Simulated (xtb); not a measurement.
xtb input:

```bash
xtb mol.xyz --gfn 2 --ohess tight --chrg 1 --uhf 0
```
mol.xyz:
```
16

C     -1.56610241    -0.82808518    -0.39716593
C     -0.38602219     0.01825263     0.25924766
C     -0.34823933     1.45413189    -0.44857859
C      0.89811417    -0.65749403     0.08471268
O      1.93623894     0.02552549     0.76663415
H     -2.49622396    -0.30552614    -0.22987336
H     -1.58696571    -1.78430522     0.16937009
H     -1.42221565    -0.99744870    -1.44285667
H     -0.59668782     0.18000702     1.29254461
H     -0.15866434     1.37846035    -1.51523910
H      0.37885071     2.07226818    -0.00276196
H     -1.33075891     1.90200460    -0.34577116
H      0.89469223    -1.71107237     0.54754074
H      1.23254542    -0.81046027    -1.01763974
H      2.79357637    -0.47125909     0.63114273
H      1.76054921     0.39373089     1.67340426
```

Problem. What final total energy does it print?

Solution. -17.76653 Eh (GFN2-xTB).

It need not be the lowest isomer of its formula.
